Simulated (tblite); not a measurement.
C30H44 (flake graphane) at step 0 of a GFN2-xTB optimisation (tblite, gas phase), coordinates in Å:

```
  1 C    -1.257    0.726   -0.252
  2 C    -2.526    1.459    0.243
  3 C    -3.779    0.726   -0.249
  4 C    -3.785   -0.724    0.243
  5 C    -2.524   -1.458   -0.247
  6 C    -1.265   -0.729    0.247
  7 C     2.523    2.915   -0.254
  8 C     1.265    3.644    0.251
  9 C     0.003    2.911   -0.251
 10 C    -0.003    1.456    0.251
 11 C     1.259    0.727   -0.252
 12 C     2.520    1.454    0.250
 13 C     3.781    0.729   -0.245
 14 C     1.263   -0.729    0.247
 15 C     2.521   -1.452   -0.250
 16 C     3.782   -0.728    0.256
 17 C    -5.045   -1.455   -0.249
 18 C    -5.047   -2.917    0.249
 19 C    -3.785   -3.640   -0.248
 20 C    -2.520   -2.912    0.252
 21 C    -0.002   -1.453   -0.249
 22 C    -0.001   -2.912    0.249
 23 C     1.265   -3.637   -0.244
 24 C     2.519   -2.918    0.248
 25 C    -1.261    3.644    0.251
 26 C    -2.529    2.912   -0.248
 27 C     5.046    2.915   -0.251
 28 C     3.784    3.642    0.251
 29 C     5.046    1.457    0.248
 30 C    -1.260   -3.641   -0.247
 31 H    -1.258    0.729   -1.341
 32 H    -2.525    1.458    1.340
 33 H    -3.785    0.728   -1.342
 34 H    -4.673    1.241    0.114
 35 H    -3.783   -0.727    1.336
 36 H    -2.523   -1.455   -1.343
 37 H    -1.262   -0.728    1.336
 38 H     2.524    2.915   -1.343
 39 H     1.262    3.637    1.340
 40 H     1.256    4.673   -0.110
 41 H     0.000    2.911   -1.337
 42 H     0.006    1.451    1.343
 43 H     1.266    0.729   -1.344
 44 H     2.525    1.456    1.338
 45 H     3.780    0.730   -1.338
 46 H     1.259   -0.727    1.336
 47 H     2.525   -1.457   -1.341
 48 H     3.784   -0.726    1.342
 49 H     4.676   -1.242   -0.111
 50 H    -5.044   -1.456   -1.338
 51 H    -5.937   -0.950    0.114
 52 H    -5.039   -2.912    1.339
 53 H    -5.937   -3.428   -0.111
 54 H    -3.788   -3.643   -1.343
 55 H    -3.784   -4.671    0.112
 56 H    -2.524   -2.910    1.340
 57 H     0.006   -1.463   -1.342
 58 H     0.003   -2.906    1.339
 59 H     1.261   -3.642   -1.336
 60 H     1.260   -4.668    0.110
 61 H     2.519   -2.912    1.341
 62 H     3.417   -3.428   -0.113
 63 H    -1.260    3.642    1.340
 64 H    -1.262    4.673   -0.110
 65 H    -2.517    2.916   -1.338
 66 H    -3.419    3.429    0.112
 67 H     5.048    2.916   -1.342
 68 H     5.939    3.425    0.117
 69 H     3.780    3.636    1.335
 70 H     3.781    4.666   -0.106
 71 H     5.045    1.452    1.343
 72 H     5.934    0.938   -0.109
 73 H    -1.260   -3.643   -1.336
 74 H    -1.261   -4.665    0.112
```

(1) What are the forces on the atoms (eV/Å)?

Results:

(1) 
```
  1 C    -0.32    0.15    0.66
  2 C     0.07   -0.02   -0.26
  3 C     0.26   -0.14    0.19
  4 C    -0.13   -0.14   -0.31
  5 C    -0.03    0.04    0.32
  6 C     0.10    0.06   -0.62
  7 C     0.04    0.14    0.71
  8 C    -0.12   -0.70   -0.51
  9 C    -0.13    0.33    0.81
 10 C     0.18    0.01   -0.64
 11 C     0.06    0.06    0.65
 12 C     0.04    0.17   -0.69
 13 C     0.29   -0.10    0.44
 14 C    -0.16    0.07   -0.60
 15 C     0.29   -0.41    0.62
 16 C    -0.43    0.28   -0.63
 17 C     0.41   -0.53    0.32
 18 C     0.48    0.41   -0.24
 19 C    -0.07    0.42    0.18
 20 C    -0.17   -0.22   -0.69
 21 C     0.10   -0.22    0.46
 22 C     0.10   -0.13   -0.53
 23 C    -0.11    0.34    0.09
 24 C    -0.19    0.43   -0.23
 25 C    -0.17   -0.63   -0.38
 26 C     0.73    0.03    0.26
 27 C    -0.33   -0.26    0.38
 28 C     0.15   -0.72   -0.51
 29 C    -0.51    0.41   -0.15
 30 C    -0.01    0.72    0.34
 31 H     0.02   -0.01   -0.13
 32 H     0.01   -0.01   -0.07
 33 H    -0.09    0.06    0.04
 34 H     0.04   -0.03   -0.10
 35 H    -0.01    0.01    0.07
 36 H     0.00   -0.04    0.05
 37 H     0.00    0.01    0.18
 38 H     0.00   -0.01   -0.13
 39 H     0.01    0.13    0.06
 40 H     0.03    0.00    0.07
 41 H     0.01    0.00   -0.24
 42 H    -0.04    0.02    0.04
 43 H    -0.04    0.00   -0.07
 44 H    -0.04    0.01    0.17
 45 H     0.00   -0.02   -0.06
 46 H     0.03    0.00    0.15
 47 H     0.00    0.02   -0.09
 48 H     0.08   -0.08    0.13
 49 H    -0.09    0.04    0.12
 50 H    -0.12    0.06   -0.07
 51 H    -0.07    0.09   -0.04
 52 H    -0.14   -0.07    0.01
 53 H    -0.07   -0.05    0.05
 54 H     0.03   -0.09    0.14
 55 H     0.01    0.03   -0.07
 56 H     0.01   -0.01    0.18
 57 H    -0.04    0.04   -0.03
 58 H    -0.02   -0.02    0.15
 59 H     0.00   -0.09    0.02
 60 H    -0.01   -0.05   -0.01
 61 H     0.12   -0.06   -0.06
 62 H    -0.10    0.04    0.11
 63 H     0.01    0.11    0.02
 64 H     0.01   -0.01    0.06
 65 H    -0.15    0.05   -0.02
 66 H    -0.03    0.00   -0.06
 67 H     0.10    0.06    0.00
 68 H    -0.01    0.01   -0.10
 69 H     0.01    0.10    0.22
 70 H     0.01    0.19    0.00
 71 H     0.10   -0.02   -0.12
 72 H     0.05   -0.02    0.01
 73 H    -0.01   -0.10   -0.06
 74 H     0.01   -0.17    0.01
```

Cost: the GFN2-xTB geometry optimisation behind this (74 atoms in its input) took 1.8 s (wall time) on 4 threads of Intel Xeon Platinum 8259CL, with a peak memory of 0.13 GiB. The host was shared with other jobs, which can slow a run.
